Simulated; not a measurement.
Reactions of C2H6GeO2, SMILES `C[O][Ge][O]C`.

Calculated with an electronic-structure code (gas phase, PBE0-D4/def2-TZVP geometries, no zero-point term in ΔE). CCSD(T)/CBS is the MP2 limit (def2-TZVPP, def2-QZVPP) plus CCSD(T) − MP2 in def2-TZVPP, frozen cores. This one scheme is used for every species. DFT in def2-TZVPP. def2 core potentials past Kr. For Ge, In outer-core shells are correlated without core-valence functions, which leaves a few kJ/mol of doubt a bond. Scalar relativity is left out up to krypton. Each species was taken in one conformer, which may not be the lowest.

```json
{"reaction": "`C[O][Ge][O]C` + `FB(F)S` → `CSB(F)F` + `C[O][Ge][OH]`", "PBE-D4 (kcal/mol)": "-11.2", "PBE0-D4 (kcal/mol)": "-11.4", "B2PLYP (kcal/mol)": "-10.7", "CCSD(T)/CBS(def2) (kcal/mol)": "-11.8"}
{"reaction": "`C[O][Ge][O]C` + `O[SiH2][O][GeH3]` → `CO[SiH2][O][GeH3]` + `C[O][Ge][OH]`", "PBE-D4 (kcal/mol)": "1.1", "PBE0-D4 (kcal/mol)": "0.6", "B2PLYP (kcal/mol)": "0.8", "CCSD(T)/CBS(def2) (kcal/mol)": "0.6"}
{"reaction": "`C[O][Ge][O]C` + NH₃ → `C[O][Ge][NH2]` + CH₃OH", "PBE-D4 (kcal/mol)": "7.2", "PBE0-D4 (kcal/mol)": "6.2", "B2PLYP (kcal/mol)": "7.3", "CCSD(T)/CBS(def2) (kcal/mol)": "6.8"}
{"reaction": "`C[O][Ge][O]C` + `C[NH][In]([Cl])[Cl]` → `C[N](C)[In]([Cl])[Cl]` + `C[O][Ge][OH]`", "PBE-D4 (kcal/mol)": "-6.8", "PBE0-D4 (kcal/mol)": "-6.9", "B2PLYP (kcal/mol)": "-6.3", "CCSD(T)/CBS(def2) (kcal/mol)": "-7.9"}
```

Largest T1 diagnostic: 0.015, for `C[O][Ge][OH]`.

Wall times of runs on species here: PBE0-D4/def2-TZVP vibrational analysis (9 runs), 7.5 s to 2.4 min each. They ran on 2 to 4 threads of various AMD EPYC, Arm Neoverse and Intel Xeon processors (where recorded), plus one NVIDIA H100 GPU for 2 of the runs. Some shared hosts and GPUs; development build.
